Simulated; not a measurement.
C2H6CuN⁺, that is Cu(NH3)(vinyl) with one electron fewer. The state is a doublet with charge 1. Geometry PBE-D4/def2-SVP, that of the neutral singlet; atoms count from 1.

Cartesian coordinates in Å:
```
Cu -0.0340 0.1066 -0.4947
N -1.0911 1.1618 -1.7852
H -0.7267 1.0779 -2.7464
H -1.0937 2.1678 -1.5577
H -2.0782 0.8644 -1.8172
C 0.9770 -0.8965 0.7183
C 0.7937 -0.9707 2.0572
H 1.8237 -1.5042 0.3289
H -0.0083 -0.4185 2.5812
H 1.4375 -1.5887 2.7155
```

Q: Estimate the Mulliken populations from the PBE0/def2-TZVP orbitals of the program.

A: 
```csv
atom,charge (e),spin (α − β),d electrons
Cu1,0.35,0.67,9.64
N2,-0.51,-0.03,–
H3,0.32,0.00,–
H4,0.32,0.00,–
H5,0.32,0.00,–
C6,-0.06,0.32,–
C7,-0.32,-0.07,–
H8,0.19,0.04,–
H9,0.18,0.03,–
H10,0.20,0.06,–
```
Mulliken values depend strongly on the basis.

Q: Where does the spin sit?

A: Summed by element: Cu 0.67, N -0.03, H 0.12, C 0.25, of 1 unpaired in all. Largest on single atoms: Cu1 0.67, C6 0.32, C7 -0.07.

Q: And the Mayer bond orders between heavy atoms (over 0.3)?

A: Cu1–N2 0.60 (1.97 Å); Cu1–C6 0.81 (1.87 Å); C6–C7 2.01 (1.35 Å).
